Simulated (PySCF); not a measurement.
Run record for `[H]/N=C1\CC[C@H](C=C)C1`: KT2/6-31G*, TDA, 1 singlet.

Method: TDA KT2/6-31G*, vertical, gas phase, core orbitals frozen in the response (PySCF 2.14.0, density-fitted response routines). Geometry: GFN2-xTB. A driver script takes a list of jobs; this job's settings line and coordinates (Å) are shown.

Command:
```bash
OMP_NUM_THREADS=1 python probes_run.py task.json out
```

Input:
```
{"job": {"kind": "uv", "xc": "KT2", "basis": "6-31G*", "nstates": 1, "ntriplets": 5, "tda": true}, "charge": 0, "multiplicity": 1}
C      2.766871    -0.476124     0.569298
C      1.872020    -0.679506    -0.378939
C      0.384154    -0.629328    -0.223209
C     -0.143619    -0.075814     1.104586
C     -1.602069     0.260679     0.800282
C     -1.613283     0.638295    -0.665035
N     -2.536176     1.148620    -1.345006
C     -0.282107     0.285259    -1.263115
H      3.823374    -0.532900     0.368048
H      2.492894    -0.251439     1.585847
H      2.199307    -0.913706    -1.384796
H     -0.005772    -1.646747    -0.361389
H     -0.039112    -0.786255     1.923527
H      0.398612     0.836229     1.360144
H     -2.000987     1.059634     1.426959
H     -2.240789    -0.617397     0.933886
H     -3.391014     1.353498    -0.831072
H     -0.391259    -0.167227    -2.246754
H      0.299151     1.203477    -1.380725
```

Output:
```
coarse grid: 15488 points
cycle   1  E = -333.8519803055  dE =  8.926e-01  |g| = 6.400e-01  |ddm| = 4.030e+00
cycle   2  E = -333.7123839985  dE =  1.396e-01  |g| = 9.765e-01  |ddm| = 2.128e+00
cycle   3  E = -333.9481382789  dE = -2.358e-01  |g| = 2.604e-01  |ddm| = 1.401e+00
cycle   4  E = -333.9647851847  dE = -1.665e-02  |g| = 4.370e-02  |ddm| = 2.861e-01
cycle   5  E = -333.9651919191  dE = -4.067e-04  |g| = 1.638e-02  |ddm| = 7.330e-02
cycle   6  E = -333.9652499489  dE = -5.803e-05  |g| = 6.509e-03  |ddm| = 2.395e-02
cycle   7  E = -333.9652595656  dE = -9.617e-06  |g| = 2.885e-03  |ddm| = 8.743e-03
final grid: 148544 points
cycle   8  E = -333.8206969361  dE = -1.485e-04  |g| = 1.311e-02  |ddm| = 5.682e-02
cycle   9  E = -333.8205429082  dE =  1.540e-04  |g| = 2.672e-02  |ddm| = 4.328e-02
cycle  10  E = -333.8207372200  dE = -1.943e-04  |g| = 5.257e-03  |ddm| = 3.135e-02
cycle  11  E = -333.8207446087  dE = -7.389e-06  |g| = 6.009e-04  |ddm| = 5.802e-03
cycle  12  E = -333.8207446707  dE = -6.205e-08  |g| = 3.403e-04  |ddm| = 8.466e-04
cycle  13  E = -333.8207446995  dE = -2.876e-08  |g| = 6.015e-05  |ddm| = 4.038e-04
cycle  14  E = -333.8207447003  dE = -8.290e-10  |g| = 1.931e-05  |ddm| = 8.077e-05
converged SCF energy = -333.8207447003

Static polarisability (au): isotropic 76.979, principal 52.790 73.526 104.620

Singlet excitations
state   eV       nm        f      main configurations
  1   5.0488    245.6   0.00495   H->L 0.94

Triplet excitations (Tamm-Dancoff, eV): 4.3160 4.6102 4.9956 5.2518 5.4774
```

The SCF starts on a coarse grid where the log names one; the energy can jump when the final grid takes over, and dE then counts from the start density on the new grid. H and L stand for HOMO and LUMO; the number after each pair is its weight.

Problem. Give the mean polarisability as a volume in Å³, and the ratio of the largest to the smallest principal value.

Solution. 76.979 au × 0.148185 = 11.41 Å³; 104.620/52.790 = 1.98.

Problem. Give S1 in cm⁻¹ and kJ/mol.

Solution. 5.0488 eV × 8065.54 = 40721 cm⁻¹; × 96.485 = 487.1 kJ/mol.

In short: SCF converged in 14 cycles with 134 basis and 840 fitting functions; HOMO -5.42 eV, LUMO -0.66 eV; lowest singlet 5.05 eV; lowest triplet 4.32 eV (Tamm–Dancoff); mean polarisability 77.0 au.

All basis functions are spherical, in the Pople sets too.

Time: 42 s; peak memory 0.59 GiB. Hardware: an Arm Neoverse N1 with one thread, no GPU, on a shared host.

One conformer stands for the species.
